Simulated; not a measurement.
A set of 12 reactions (substitution), with CCSD(T)/CBS values in kJ/mol:

| reaction | ΔE |
| --- | --- |
| `CB(C)N` + `FC(F)(F)[TeH]` → `C[Te]C(F)(F)F` + `CBN` | 23.4 |
| `CC1OC[SiH2]1` + `[NH2][GeH2][F]` → `C[NH][GeH2][F]` + `C1OC[SiH2]1` | 54.2 |
| `C/N=C(/O)F` + HI → `C/N=C(\F)I` + H₂O | 26.7 |
| `[CH3][InH][Br]` + `C[NH][InH2]` → `C[N](C)[InH2]` + `[Br][InH2]` | 59.7 |
| `CC` + `NC[TeH]` → `CNC[TeH]` + CH₄ | 16.3 |
| `OC(F)Cl` + H–F → `FC(F)Cl` + H₂O | 15.9 |
| `O=CCBCl` + `OCF` → `O=CCOCF` + `BCl` | 95.5 |
| `C[SiH2]BO` + `CC[SeH]` → `CC[Se]C` + `OB[SiH3]` | 39.1 |
| `N=COC[SeH]` + NH₃ → `NC[SeH]` + `N=CO` | -17.9 |
| `CCC(C)(C)C` + `[SiH3][SeH]` → `CC[Se][SiH3]` + `CC(C)C` | 8.8 |
| `OC(S)S[SiH3]` + NH₃ → `NC(O)S[SiH3]` + H₂S | -2.6 |
| `C=CCF` + `[OH][AlH][OH]` → `[OH][AlH][O]CF` + `C=C` | 21.0 |

Isolated molecules relaxed with PBE0-D4/def2-TZVP; ΔE leaves out vibrations. CBS: MP2 limit from def2 TZ/QZ plus the TZ coupled-cluster correction, frozen cores. This one scheme is used for every species. Double bonds are as drawn, so ΔE can hold a change between cis and trans. DFT in def2-TZVPP. B3LYP here is the variant with VWN-RPA as its local correlation; programs differ in this. def2 core potentials past Kr. For Br, Ge, I, In, Se, Te outer-core shells are correlated without core-valence functions, which leaves a few kJ/mol of doubt a bond. Scalar relativity is left out up to krypton. One conformer a species, not always the lowest.

(1) Give the mean, mean absolute and largest difference (level minus CCSD(T)/CBS, kJ/mol) for: B3LYP-D4, ωB97X-V, ωB97M-V, B2PLYP, r2SCAN, PBE0, B3LYP, HF/def2-TZVPP, MP2/def2-TZVPP, CCSD/def2-TZVPP, CCSD(T)/def2-TZVPP, MP2/def2-QZVPP, HF/CBS(def2), CCSD/CBS(def2). (Best estimate.)

The largest T1 diagnostic in the set is 0.017, for `C[N](C)[InH2]` (customary mark 0.02).

CCSD(T)/CBS is a level of theory with its own doubt, and the functionals carry their triple-zeta basis error, so these figures describe this set and don't rank the functionals.

Answers

(1) The calculation gave: 
```
             level  mean  mean absolute  largest
          B3LYP-D4  -2.0            4.0      8.9
           ωB97X-V  -0.9            5.0     19.1
           ωB97M-V   0.4            4.0     16.0
            B2PLYP  -1.1            3.4     10.8
            r2SCAN   0.6            4.3     16.1
              PBE0   0.5            5.4     19.0
             B3LYP  -2.0            5.5     15.0
     HF/def2-TZVPP  -2.6           11.3     42.6
    MP2/def2-TZVPP   0.9            1.6      3.4
   CCSD/def2-TZVPP  -0.2            3.9     15.5
CCSD(T)/def2-TZVPP  -0.3            3.0     10.0
    MP2/def2-QZVPP   1.0            2.8      5.6
      HF/CBS(def2)  -2.8           11.1     40.7
    CCSD/CBS(def2)   0.1            1.6      5.6
```

Wall times of runs on species here (2 to 20 atoms): PBE0-D4/def2-TZVPP single point (46 runs), 0.15 to 3.8 s each on 2 to 4 threads, plus one NVIDIA H100 GPU for one of the runs; wB97X-V/def2-TZVPP single point (46 runs), 0.4 to 11 s each on 2 to 4 threads, plus one NVIDIA H100 GPU for one of the runs; PBE0-D4/def2-TZVP relaxation (46 runs), 0.6 to 91 s each on 2 to 4 threads, plus one NVIDIA H100 GPU for one of the runs; PBE0-D4/def2-TZVP vibrational analysis (40 runs), 0.8 s to 3.3 min each on 2 to 4 threads. They ran on various AMD EPYC, Arm Neoverse and Intel Xeon processors (where recorded). Some hosts and some GPUs were shared, so the times are rough. The program was a development build.
